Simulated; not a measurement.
Task: Coulomb parameter of the 4d shell of the rhodium ion Rh3+ in the model configuration [Kr] 4d5 5s1, as a second difference U = [E(n + 0.5) + E(n - 0.5) - 2 E(n)] / (0.5)^2 with all orbitals relaxed. "Bare": the charge of the atom changes with n. "Screened": the 5s shell takes up the change at fixed total charge, which measures U(4d,4d) + U(5s,5s) - 2 U(4d,5s). All-electron calculation, scalar-relativistic Kohn-Sham, PBE, spin-unpolarised, spherical densities, finite nucleus; Fermi nuclear charge, rms radius 4.4945 fm. Program: a radial shooting solver on a logarithmic mesh with Libxc functionals. Estimate both.

Result: U(bare) = 14.808 eV, U(screened by 5s) = 2.209 eV, against the Slater integral F0(4d,4d) = 18.505 eV with frozen orbitals.

Time and hardware: 5 timed runs behind this took 0.1 s of wall time each, on one thread (processor not recorded).
